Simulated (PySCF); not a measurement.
H4O4P, charge +1, singlet, at a GFN2-xTB geometry; MP2/STO-3G in PySCF.

Starting point, a job that works:

PySCF was given this input:
```python
from pyscf import gto, scf, mp

mol = gto.Mole()
mol.atom = '''
    O     0.35340302    1.40601937   -0.68702545
    P    -0.14892471    0.22206164   -0.05069727
    O    -0.43612894    0.14285940    1.46560672
    O    -1.14891758   -0.74359101   -0.70983484
    O     1.29229882   -0.97642049   -0.05329354
    H    -0.39084752    0.98346028    1.92529065
    H    -1.32370569   -0.58065029   -1.63908503
    H     2.17992160   -0.58838213   -0.15370842
    H     1.28325968   -1.77629082    0.50433873
'''
mol.basis = 'sto-3g'
mol.charge = 1
mol.verbose = 4
mol.build()

mf = scf.RHF(mol)
mf.kernel()

pt = mp.MP2(mf)
pt.kernel()
print('E(MP2) = %.10f' % pt.e_tot)
```

It converges to -634.50517 Eh.

Edit:
```diff
 mol.charge = 1
+mol.spin = 1
 mol.build()
```

Predict the outcome of the edited job.

spin was given the multiplicity 2S+1, but PySCF reads 2S. The program stops before any SCF cycle: `RuntimeError: Electron number 50 and spin 1 are not consistent`.

Edit:
```diff
 mf = scf.RHF(mol)
+mf.max_cycle = 2
 mf.kernel()
```

What does the program do after this edit?

max_cycle is too small for the SCF. The run doesn't converge: `SCF not converged.`. The MP2 step still runs, on the unconverged orbitals, and gives -634.48748 Eh instead of -634.50517 Eh.

Edit:
```diff
-    H     2.17992160   -0.58838213   -0.15370842
+Hh     2.17992160   -0.58838213   -0.15370842
```

Predict the outcome of the edited job.

The element symbol of atom 8 was typed as Hh. The program stops before any SCF cycle: `RuntimeError: Unsupported atom symbol HH`.
